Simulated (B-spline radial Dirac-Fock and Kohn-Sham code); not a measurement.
These are calculated numbers from a radial finite-basis atomic code; the model is Dirac-Fock (average of configuration) total-energy differences with a finite nucleus, the Breit interaction including its frequency dependence, and self-energy and vacuum-polarisation corrections. The model has no electron correlation.

**Question.** An atom or ion in its tabulated ground configuration has these computed binding energies (the last is its least bound level). Which is it?

```tsv
level	binding energy (eV)
1s	11308.0
2s	2186.9
2p1/2	2035.2
2p3/2	2007.0
```

**Answer.** Ga²¹⁺: Z = 31 with 10 electrons, [He] 2s2 2p6. The hydrogen-like estimate √(E/Ry) = 28.8 for the K level lies 2.2 below Z; the outermost level, at 2007.0 eV, fixes the charge.

**Question.** Identify the element and charge state from the binding energies below (tabulated ground configuration; the least bound level is included).

```tsv
level	binding energy (eV)
1s	151554.0
2s	34250.6
2p1/2	33336.0
2p3/2	27196.5
3p1/2	12416.8
3p3/2	10849.3
3d	10141.1
```

**Answer.** Md⁷⁶⁺: Z = 101 with 25 electrons, [Ar] 3d7. The hydrogen-like estimate √(E/Ry) = 105.5 for the K level lies 4.5 above Z (screening lowers it, relativity raises it); the outermost level, at 10141.1 eV, fixes the charge.

**Question.** Identify the element and charge state from the binding energies below (tabulated ground configuration; the least bound level is included).

```
level  binding energy (eV)
   L2               7679.7
   M1               1870.6
   M4               1225.0
   N1                434.6
   N5                200.0
   O2                75.19
 N6,7                60.41
```

**Answer.** Eu⁴⁺: Z = 63 with 59 electrons, [Xe] 4f5.
